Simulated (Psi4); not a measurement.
The aim was a calculation of C$_{5}$H$_{9}$NO, charge +1, doublet, at a GFN2-xTB geometry (a state made from the parent by changing its charge; the spin is typed, not shown lowest) with SCAN/6-31G run with Psi4.

Input for Psi4:
```
memory 2 GB

molecule mol {
1 2
  C     2.082903   -0.157738    0.015069
  N     0.713104    0.161016   -0.057481
  C     0.156027    1.202339   -0.829411
  C    -1.354532    0.980024   -0.835615
  C    -1.601674   -0.114053    0.195732
  C    -0.255873   -0.681092    0.535840
  O     0.049279   -1.631597    1.187466
  H     2.702999    0.730373   -0.112362
  H     2.372456   -0.872918   -0.770988
  H     2.277628   -0.667577    0.965139
  H     0.593956    1.240072   -1.837035
  H     0.415941    2.175685   -0.377208
  H    -1.908501    1.890992   -0.605564
  H    -1.682579    0.668082   -1.830456
  H    -2.030195    0.275018    1.125580
  H    -2.288775   -0.890941   -0.144164
}

set basis 6-31g

energy('scan')
print_variables()
```

The log (banner, timings and long lists left out):

```
  Energy threshold   = 1.00e-06
  Density threshold  = 1.00e-06
  Integral threshold = 1.00e-12

  ==> Primary Basis <==

  Basis Set: 6-31G
    Blend: 6-31G
    Number of shells: 53
    Number of basis functions: 81
    Number of Cartesian functions: 81
    Spherical Harmonics?: false
    Max angular momentum: 1

Traceback (most recent call last):
  File "psi4", line 375, in <module>
  File "<string>", line 36, in <module>
  File "site-packages/psi4/driver/driver.py", line 533, in energy
  File "site-packages/psi4/driver/procrouting/proc.py", line 2760, in run_scf
  File "site-packages/psi4/driver/procrouting/proc.py", line 1939, in scf_helper
  File "site-packages/psi4/driver/procrouting/proc.py", line 1438, in scf_wavefunction_factory

RuntimeError:
Fatal Error: RHF: RHF reference is only for singlets.
The most recent 5 function calls were:

psi::PsiException::PsiException(std::__cxx11::basic_string<char, std::char_traits<char>, std::allocator<char> >, char const*, int)

Printing out the relevant lines from the Psithon --> Python processed input file:
      H    -2.030195    0.275018    1.125580
      H    -2.288775   -0.890941   -0.144164
    ""","mol")
    core.IO.set_default_namespace("mol")
    core.set_global_option("BASIS", "6-31g")
--> energy('scan')
    print_variables()

!----------------------------------------------------------------------------------!
!                                                                                  !
! Fatal Error: RHF: RHF reference is only for singlets.                            !
! The most recent 5 function calls were:                                           !
! psi::PsiException::PsiException(std::__cxx11::basic_string<char,                 !
!     std::char_traits<char>, std::allocator<char> >, char const*, int)            !
!                                                                                  !
!----------------------------------------------------------------------------------!
```

Task: What went wrong, and how is it mended?

Result: The reference was left at its restricted default for an open shell. The program stops before any SCF cycle: `Fatal Error: RHF: RHF reference is only for singlets.`. Mend: set reference uhf or uks.
```diff
 set basis 6-31g
+set reference uks
```
The mended run converges to -325.38387 Eh.
